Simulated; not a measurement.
The numbers below are computed, except where a source is named.
Pu IV, 91 electrons, occupied as [Rn] 5f4 6d1 (not the ground configuration).

Code: a radial shooting solver on a logarithmic mesh with Libxc functionals. Model: scalar-relativistic Kohn-Sham, LDA (Slater exchange, Perdew-Wang correlation), spin-polarised, spherical densities, finite nucleus; open shells are filled with parallel spins first (spin-orbit coupling, left out, can overturn this in heavy ions); Fermi nuclear charge, rms radius 5.8948 fm.

Energy parts (eV):
| part | energy |
|---|---|
| total | -803634.24 |
| kinetic | 952060.94 |
| electron-nucleus | -2038328.08 |
| Hartree | 295561.70 |
| exchange-correlation | -12928.81 |

Orbitals (lengths in bohr, moments of r in powers of bohr; r(90%) holds 90 % of the orbital's charge):
orbital  occ.  eigenvalue (eV)  r(90%)
1s up       1        -122117.7  0.0246
1s down     1        -122117.7  0.0246
2s up       1        -23051.90  0.0868
2s down     1        -23051.85  0.0868
2p up       3        -19034.23  0.0851
2p down     3        -19034.19  0.0851
3s up       1        -5885.056   0.211
3s down     1        -5884.608   0.211
3p up       3        -4775.083   0.221
3p down     3        -4774.620   0.221
3d up       5        -3838.535   0.208
3d down     5        -3838.154   0.208
4s up       1        -1541.145   0.443
4s down     1        -1540.799   0.443
4p up       3        -1178.550   0.482
4p down     3        -1178.229   0.482
4d up       5        -823.2928   0.512
4d down     5        -822.9389   0.512
4f up       7        -450.6072   0.526
4f down     7        -450.1188   0.526
5s up       1        -370.7907   0.901
5s down     1        -369.2438   0.900
5p up       3        -256.9627    1.02
5p down     3        -255.0271    1.02
5d up       5        -139.7025    1.22
5d down     5        -137.4015    1.22
5f up       4         -33.4830    1.95
5f down     0         -31.0412    1.98
6s up       1         -79.9402    1.95
6s down     1         -77.5429    1.96
6p up       3         -51.4057    2.40
6p down     3         -49.3609    2.42
6d up       1         -25.0818    3.46
6d down     0         -23.6501    3.54
7s up       0         -24.1532    4.30
7s down     0         -23.1248    4.39
7p up       0         -17.3534    5.30
7p down     0         -16.6394    5.45

The highest occupied level is 6d up at -25.082 eV. The configuration is held as typed, so some empty levels lie below it. Summed over all electrons, <r^2> = 54.06 bohr^2, which gives a Langevin (diamagnetic) susceptibility term of -42.8 x 10^-6 cm^3/mol. The electron density at the nucleus is 7.99e+06 e/bohr^3 (large components only).

The run behind this needed 0.36 s of wall time on one thread (processor not recorded).
